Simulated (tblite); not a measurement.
Species: C5H6F3O2 (doublet state).
SMILES with atom numbers: `[CH3:1][C@@H:2]([C:3](=[O:4])[OH:5])[C@@H:6]([F:7])[C:8]([F:9])[F:10]` (hydrogens: H11, H12, H13 on C1; H14 on C2; H15 on O5; H16 on C6)

The geometry is computed with GFN2-xTB (gas phase). This method treats the open shell by occupation alone, without spin polarisation.

Problem. What internal coordinates does the optimisation give?

Solution. 
| bond | length (bohr) |
| --- | --- |
| C1–C2 | 2.891 |
| C2–C3 | 2.866 |
| C3=O4 | 2.272 |
| C3–O5 | 2.512 |
| C2–C6 | 2.896 |
| C6–F7 | 2.653 |
| C6–C8 | 2.798 |
| C8–F9, C8–F10 | 2.520 |
| C1–H11, C1–H12, C1–H13 | 2.054 |
| C2–H14 | 2.070 |
| O5–H15 | 1.835 |
| C6–H16 | 2.072 |

Bonds in one row agree within 0.02 bohr and their mean is given. A selection of angles:
| angle | degrees |
| --- | --- |
| C1–C2–C3 | 110.6 |
| C1–C2–C6 | 111.1 |
| C3–C2–C6 | 109.3 |
| C2–C3–O4 | 124.6 |
| C2–C3–O5 | 112.1 |
| O4–C3–O5 | 123.3 |
| C2–C6–F7 | 107.9 |
| C2–C6–C8 | 111.7 |
| F7–C6–C8 | 111.2 |
| C6–C8–F9 | 119.4 |
| F9–C8–F10 | 110.5 |
| H15–O5–C3 | 110.7 |

Torsions: C1–C2–C3–O4 119° (anticlinal); C1–C2–C6–F7 66° (synclinal); C2–C6–C8–F9 -49° (synclinal); H15–O5–C3–C2 180° (antiperiplanar).

The 3 C–F bonds span 1.331 Å (C8–F10, drawn single) to 1.404 Å (C6–F7, drawn single), a spread of 0.073 Å. The C–O distances run from 1.202 Å (C3=O4, drawn double) to 1.329 Å (C3–O5, drawn single), a spread of 0.127 Å. Of the pairs four or more bonds apart, O4···C8 is among the closest relative to their van der Waals radii: 2.65 Å, 82 % of the sum of Bondi's values. C8 (carbon bonded to C and 2 F) has angles 119.6°, 119.4° and 110.5°, sum 349.5°, 0.26 Å off the plane of its three neighbours. The C–C distances run from 1.481 Å (C6–C8, drawn single) to 1.533 Å (C2–C6, drawn single), a spread of 0.052 Å. C3 (carbon bonded to C and 2 O) is planar (angles 124.6°, 123.3° and 112.1°, sum 360.0°, 0.00 Å off the plane of its three neighbours). O5 (oxygen bonded to C and H) is bent (angle 110.7°).

Point group: C1 (no symmetry element, even within 0.4 Å). Its GFN2-xTB frequencies are all real (lowest 34 cm⁻¹). Torsions: C1–C2–C3–O4 119°, C2–C3–O5–H 180°, C1–C2–C6–F7 66°, C2–C6–C8–F9 -49°. 3 starts were optimised and ended at 0.00, 1.19 and 2.29 kcal/mol (GFN2-xTB); the lowest of these is shown.

One conformer stands for the species.

Wall-clock times with 16 atoms in the input: GFN2-xTB harmonic vibrations run, 0.54 s; GFN2-xTB geometry optimisation, 0.68 s. They ran on one thread of Arm Neoverse V1. Each time covers all that its run computed. The hosts were shared, so the times are rough.
